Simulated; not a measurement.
Isolated molecules relaxed with PBE0-D4/def2-TZVP; ΔE leaves out vibrations. CCSD(T)/CBS adds triple-zeta CCSD(T) − MP2 to the extrapolated MP2 energy (def2 sets, frozen cores). This one scheme is used for every species. Functionals use def2-TZVPP. B3LYP here is the variant with VWN-RPA as its local correlation; programs differ in this. HSE06 is defined as in plane-wave codes. For Ga, Se outer-core shells are correlated without core-valence functions, which leaves a few kJ/mol of doubt a bond. Scalar relativity is left out up to krypton. Each species was taken in one conformer, which may not be the lowest.

Consider the formal exchange of groups at the Se–Ga bond: `[CH3][Ga]([Cl])[SeH]` + `C#CF` → `FC#C[SeH]` + `[CH3][GaH][Cl]`.

`[CH3][Ga]([Cl])[SeH]`:

```xyz
8

C     0.902   -0.727   -0.895
Ga   -0.376    0.301    0.159
Cl   -1.874    1.475   -0.851
Se   -0.461    0.398    2.475
H     1.599   -1.268   -0.255
H     0.363   -1.437   -1.525
H     1.459   -0.051   -1.547
H    -1.612    1.310    2.440
```

`C#CF`:

```xyz
4

C     0.056    0.582   -0.279
C    -0.047   -0.489    0.234
F    -0.158   -1.630    0.781
H     0.148    1.537   -0.736
```

`FC#C[SeH]`:

```xyz
5

F    -2.049   -1.265   -0.756
C    -0.977   -0.733   -0.328
C     0.030   -0.219    0.070
Se    1.606    0.417    0.735
H     1.390    1.799    0.278
```

`[CH3][GaH][Cl]`:

```xyz
7

C     0.947    0.149   -0.011
Ga   -0.967   -0.188   -0.192
Cl   -2.130   -0.076    1.625
H     1.518   -0.700   -0.396
H     1.215    0.319    1.031
H     1.229    1.026   -0.599
H    -1.812   -0.531   -1.458
```

```tsv
level	ΔE (kcal/mol)	difference from CCSD(T)/CBS
LDA (SPW92)	35.0	-4.0
PBE-D4	35.8	-3.2
revPBE-D4	35.2	-3.8
r2SCAN-D4	37.7	-1.3
B97M-V	34.6	-4.4
PBE0-D4	37.1	-1.9
B3LYP-D4	37.2	-1.8
r2SCANh-D4	38.0	-1.0
r2SCAN0-D4	38.5	-0.5
HSE06-D4	37.2	-1.8
BHLYP-D4	38.9	-0.1
CAM-B3LYP-D4	36.7	-2.3
ωB97X-V	36.3	-2.7
ωB97M-V	37.0	-2.0
B2PLYP	37.2	-1.8
PBE-QIDH	37.9	-1.1
PBE	35.3	-3.7
revPBE	34.9	-4.1
BLYP	35.2	-3.8
PBE0	36.6	-2.4
r2SCANh	37.8	-1.2
r2SCAN0	38.3	-0.7
HSE06	36.6	-2.4
CAM-B3LYP	36.1	-2.9
LC-ωPBE	35.6	-3.4
RPA@PBE/def2-TZVPP	35.8	-3.2
HF/def2-SVP	38.3	-0.7
MP2/def2-SVP	38.8	-0.2
CCSD/def2-SVP	38.2	-0.8
CCSD(T)/def2-SVP	37.9	-1.1
HF/def2-TZVPP	38.8	-0.2
MP2/def2-TZVPP	38.1	-0.9
CCSD/def2-TZVPP	37.8	-1.2
CCSD(T)/def2-TZVPP	37.7	-1.3
HF/def2-QZVPP	38.5	-0.5
MP2/def2-QZVPP	38.7	-0.3
SCS-MP2/def2-QZVPP	37.5	-1.5
HF/CBS(def2)	38.4	-0.6
MP2/CBS(def2)	39.4	0.4
CCSD/CBS(def2)	39.1	0.1
CCSD(T)/CBS	39.0	0
```

Largest T1 diagnostic among the species: 0.013.

The D4 term adds +0.9 kcal/mol with B3LYP and +0.6 kcal/mol with PBE0; it sums over pairs of atoms, weighted by their polarisabilities, and B3LYP, whose exchange is more repulsive, gets the larger term. At CCSD(T), def2-SVP lies −1.1 kcal/mol from the extrapolated value and def2-TZVPP −1.3 kcal/mol.

CCSD(T)/CBS has its own doubt, a few kJ/mol and more with outer-core shells, so smaller differences from it don't rank the levels.

Wall-clock times of runs on species here (4 to 8 atoms): revPBE-D4/def2-TZVPP single point (4 runs), 1.1 to 1.9 s each; CCSD(T)/def2-SVP single point (4 runs), 2 to 5.5 s each; B3LYP-D4/def2-TZVPP single point (4 runs), 1.8 to 3.9 s each; wB97X-V/def2-TZVPP single point (4 runs), 5.5 to 8 s each; MP2/def2-QZVPP single point (3 runs), 12 to 17 s each; PBE0-D4/def2-TZVP vibrational analysis (4 runs), 20 s to 1.7 min each. They ran on 2 to 4 threads of various AMD EPYC, Arm Neoverse and Intel Xeon processors (where recorded). Some hosts were shared, so the times are rough. The program was a development build.
